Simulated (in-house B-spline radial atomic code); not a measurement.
Radial electron density of the krypton ion Kr²⁺, [Ar] 3d10 4s2 4p4. Computed with a radial B-spline atomic code at the basis-set limit: non-relativistic M06-2X, spin-polarised, spherical fractional occupations, point nucleus.

Caution: exact exchange at fractional occupations of open shells leaves self-interaction of up to several eV.

Columns: r (bohr), 4πr²n(r) (electrons per bohr), bar.

```
 0.00183    1.189 #
 0.00224     1.73 #
 0.00273    2.481 ##
 0.00333    3.535 ###
 0.00406    4.986 ####
 0.00495    6.952 ######
 0.00604    9.571 ########
 0.00737    12.95 ###########
 0.00899    17.15 ##############
   0.011    22.23 ###################
  0.0134    27.79 #######################
  0.0163    33.46 ############################
  0.0199    38.71 #################################
  0.0243    42.53 ####################################
  0.0297    44.09 #####################################
  0.0362    43.12 ####################################
  0.0441    40.32 ##################################
  0.0539    37.42 ################################
  0.0657    36.88 ###############################
  0.0802    40.27 ##################################
  0.0978    46.59 #######################################
   0.119    52.05 ############################################
   0.146     52.1 ############################################
   0.178    45.27 ######################################
   0.217    35.78 ##############################
   0.264    30.36 ##########################
   0.323    31.98 ###########################
   0.394    36.33 ###############################
    0.48    36.08 ##############################
   0.586    28.55 ########################
   0.715    18.09 ###############
   0.872    9.882 ########
    1.06    6.195 #####
     1.3    5.242 ####
    1.58    4.536 ####
    1.93    3.162 ###
    2.36    1.624 #
    2.88    0.596 #
    3.51   0.1527 
    4.28  0.02498 
    5.22 0.002598 
    6.37 0.0001336
```

On this grid the curve has 3 maxima, near 0.0297, 0.146, 0.394 bohr.

The 4p up radial function P(r) = rR(r), positive near the nucleus:

```tsv
r (bohr)	P
0.00273	0.001175
0.00406	0.002537
0.00604	0.005419
0.00899	0.01139
0.0134	0.02337
0.0199	0.04582
0.0297	0.08543
0.0441	0.1446
0.0657	0.2138
0.0978	0.2485
0.146	0.1672
0.217	-0.07453
0.323	-0.3498
0.48	-0.3477
0.715	0.08408
1.06	0.6486
1.58	0.8438
2.36	0.5483
3.51	0.1719
5.22	0.02178
```

The calculation behind this needed 0.53 s (wall time) on one thread (processor not recorded).
